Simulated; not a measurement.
All-electron atom: Rn2+ in [Hg] 6p4. Calculated with a radial shooting solver on a logarithmic mesh with Libxc functionals: Dirac Kohn-Sham, LDA (Slater exchange, Perdew-Wang correlation), spin-unpolarised, spherical densities, finite nucleus; open shells are shared between the two j in proportion to 2j + 1; Fermi nuclear charge, rms radius 5.6915 fm.

X-ray form factor f0, the Fourier transform of the density (f0(0) = 84):

sin(theta)/lambda (1/angstrom)  f0 (electrons)
0.05                                    82.997
0.1                                     80.276
0.15                                    76.504
0.2                                     72.358
0.25                                    68.278
0.3                                     64.450
0.4                                     57.620
0.5                                     51.720
0.6                                     46.628
0.8                                     38.522
1                                       32.372
1.25                                    26.323
1.5                                     21.704
2                                       16.165

Time and hardware: the calculation behind this needed 0.16 s on one thread of Arm Neoverse V2. The host was shared with other jobs.
